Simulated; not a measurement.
The numbers below are computed, except where a source is named.
All-electron atom: Sn11+ in [Ar] 3d10 4s2 4p5 4d4 (not the ground configuration).

Code: a radial shooting solver on a logarithmic mesh with Libxc functionals. Model: scalar-relativistic Kohn-Sham, PBE, spin-polarised, spherical densities, finite nucleus; open shells are filled with parallel spins first (spin-orbit coupling, left out, can overturn this in heavy ions); Fermi nuclear charge, rms radius 4.6519 fm.

Energy parts (eV):
part                       energy
total                 -166950.868
kinetic                174361.262
electron-nucleus      -394926.808
Hartree                 57888.178
exchange-correlation    -4273.501

Orbitals (lengths in bohr, moments of r in powers of bohr; r(max) is where P^2 peaks):
| orbital | occ. | eigenvalue (eV) | r(max) |
|---|---|---|---|
| 1s up | 1 | -29243.53 | 0.01878 |
| 1s down | 1 | -29243.19 | 0.01878 |
| 2s up | 1 | -4611.025 | 0.1061 |
| 2s down | 1 | -4609.284 | 0.1061 |
| 2p up | 3 | -4163.275 | 0.08494 |
| 2p down | 3 | -4161.780 | 0.08493 |
| 3s up | 1 | -1069.454 | 0.3070 |
| 3s down | 1 | -1068.368 | 0.3071 |
| 3p up | 3 | -923.1738 | 0.3003 |
| 3p down | 3 | -921.9268 | 0.3004 |
| 3d up | 5 | -698.8340 | 0.2501 |
| 3d down | 5 | -697.0908 | 0.2503 |
| 4s up | 1 | -342.2504 | 0.7287 |
| 4s down | 1 | -334.7537 | 0.7266 |
| 4p up | 3 | -294.8141 | 0.7610 |
| 4p down | 2 | -287.3164 | 0.7592 |
| 4d up | 4 | -223.2055 | 0.8106 |
| 4d down | 0 | -215.9769 | 0.8098 |

The highest occupied level is 4d up at -223.21 eV. The density falls to 0.001 e/bohr^3 at r = 2.09 bohr. Spin moment in Bohr magnetons: 5. The spin density at the nucleus is -6.816 e/bohr^3 (1s -1.470, 2s -3.274, 3s 0.935, 4s -3.007). Summed over all electrons, <r^2> = 11.10 bohr^2, which gives a Langevin (diamagnetic) susceptibility term of -8.79 x 10^-6 cm^3/mol. The electron density at the nucleus is 1.966e+05 e/bohr^3 (large components only).

Time and hardware: the calculation behind this needed 0.16 s of wall time on one thread (processor not recorded).
